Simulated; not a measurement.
The gradient vanishes at this geometry of [SbF2]+ (point group D∞h).

```xyz
3

Sb     0.0000     0.0000     0.0000
F      0.0000     0.0000     1.9425
F      0.0000     0.0000    -1.9425
```
Charge +1, spin multiplicity 1.

Question: Minimum or saddle, according to PBE/def2-TZVP with def2 ECPs, restricted as run?

Answer: Saddle of order 2, 214i, 214i cm⁻¹. Vibrational wavenumbers (cm⁻¹): 214i, 214i, 587, 592. The lowest imaginary mode moves mainly F2, F3. Stepping along it and relaxing lowers the energy by 1.70 eV: the bonds are kept, in a shape that is bent, 97° (that point against this one: F–Sb 1.87 against 1.94 Å; sorted bond angles differing by up to 83°), and the point group is then C2v (minimum).
